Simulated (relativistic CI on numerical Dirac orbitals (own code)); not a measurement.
**Line list: Forbidden lines, Md XLVI**

Computed by Dirac-Coulomb-Breit CI, KLI orbitals optimised for each configuration, QED by a radiative potential, unscaled Slater integrals (own radial code, finite nucleus).

Configurations in the expansion (outside the closed core [Ar] 3d10): 4s2 4p6 4d10 4f10, 4s2 4p6 4d9 4f11, 4s2 4p6 4d10 4f9 5s, 4s2 4p6 4d8 4f12, 4s2 4p6 4d10 4f8 5s2, 4s2 4p5 4d10 4f11, 4s2 4p6 4d10 4f9 5p, 4s2 4p6 4d10 4f8 5s 5p, 4s2 4p6 4d9 4f10 5s, 4s2 4p4 4d10 4f12, 4s 4p6 4d10 4f11, 4s2 4p5 4d9 4f12, 4p6 4d10 4f12, 4s 4p6 4d9 4f12, 4p6 4d10 4f11 5s, 4p6 4d10 4f11 5p. Levels of other configurations are missing.

| λ vac (nm) | Lower | Upper | Type | A (s⁻¹) | log gf |
| --- | --- | --- | --- | --- | --- |
| 39.329 | 4s2 4p6 4d10 4f10 3H_6 [4] | 4s2 4p6 4d10 4f10 3H_5 [35] | M1 | 3.10e+04 | -5.10 |
| 40.256 | 4s2 4p6 4d10 4f10 5I_8 [1] | 4s2 4p6 4d10 4f10 3I_7 [19] | M1 | 1.19e+04 | -5.36 |
| 43.545 | 4s2 4p6 4d10 4f10 5I_8 [1] | 4s2 4p6 4d10 4f10 3L_9 [16] | M1 | 1.26e+04 | -5.17 |
| 44.227 | 4s2 4p6 4d10 4f10 3F_4 [5] | 4s2 4p6 4d10 4f10 1G_4 [33] | M1 | 4.65e+04 | -4.91 |
| 44.471 | 4s2 4p6 4d10 4f10 3G_5 [2] | 4s2 4p6 4d10 4f10 3G_5 [24] | M1 | 2.67e+04 | -5.06 |
| 49.644 | 4s2 4p6 4d10 4f10 3H_6 [4] | 4s2 4p6 4d10 4f10 3H_6 [27] | M1 | 5.11e+04 | -4.61 |
| 51.805 | 4s2 4p6 4d10 4f10 5I_8 [1] | 4s2 4p6 4d10 4f10 5I_8 [9] | M1 | 9.72e+04 | -4.18 |
| 57.883 | 4s2 4p6 4d10 4f10 3F_4 [6] | 4s2 4p6 4d10 4f10 5D_3 [25] | M1 | 5.17e+04 | -4.74 |
| 60.397 | 4s2 4p6 4d10 4f10 3D_2 [3] | 4s2 4p6 4d10 4f10 5S_2 [15] | M1 | 7.87e+04 | -4.67 |
| 60.599 | 4s2 4p6 4d10 4f10 3G_5 [2] | 4s2 4p6 4d10 4f10 5G_6 [12] | M1 | 2.64e+04 | -4.72 |
| 61.362 | 4s2 4p6 4d10 4f10 3D_2 [3] | 4s2 4p6 4d10 4f10 3D_1 [14] | M1 | 9.74e+04 | -4.78 |
| 61.578 | 4s2 4p6 4d10 4f10 3D_2 [3] | 4s2 4p6 4d10 4f10 5F_3 [13] | M1 | 4.85e+04 | -4.71 |
| 62.308 | 4s2 4p6 4d10 4f10 5I_8 [1] | 4s2 4p6 4d10 4f10 5I_7 [8] | M1 | 1.43e+05 | -3.90 |
| 62.434 | 4s2 4p6 4d10 4f10 3G_5 [2] | 4s2 4p6 4d10 4f10 3G_4 [11] | M1 | 1.14e+05 | -4.22 |
| 63.751 | 4s2 4p6 4d10 4f10 3G_5 [2] | 4s2 4p6 4d10 4f10 5F_5 [10] | M1 | 5.36e+04 | -4.44 |
| 65.638 | 4s2 4p6 4d10 4f10 3H_6 [4] | 4s2 4p6 4d10 4f10 5G_5 [18] | M1 | 5.89e+04 | -4.38 |
| 65.656 | 4s2 4p6 4d10 4f10 3F_4 [5] | 4s2 4p6 4d10 4f10 3F_3 [21] | M1 | 6.68e+04 | -4.52 |
| 69.036 | 4s2 4p6 4d10 4f10 3F_4 [6] | 4s2 4p6 4d10 4f10 5D_4 [22] | M1 | 5.24e+04 | -4.47 |
| 77.833 | 4s2 4p6 4d10 4f10 3H_6 [4] | 4s2 4p6 4d10 4f10 5G_6 [12] | M1 | 1.53e+04 | -4.74 |
| 83.110 | 4s2 4p6 4d10 4f10 3H_6 [4] | 4s2 4p6 4d10 4f10 5F_5 [10] | M1 | 2.54e+04 | -4.54 |

Terms are leading LS components. Brackets give the number of a level in order of energy, since labels repeat. The list gives strong lines, with weight on those to low levels, among the lowest 400 of 9825 levels, so that lines to higher ones, which can be the strongest, are missing. Levels whose partners in the same complex of configurations lie outside the list can be far off, and so can their lines. Rates are taken at the computed energies, electric ones in the length gauge.

At this charge energies of transitions that change n are usually good to better than 1 %, and those within a shell (Δn = 0) to a few per cent.

LS names give the leading component of a level, which can be under half, so a name can repeat, a term be missing and a line seem to break the LS rules.

Timing: the calculation behind this needed 30 s of wall time on one thread (processor not recorded).
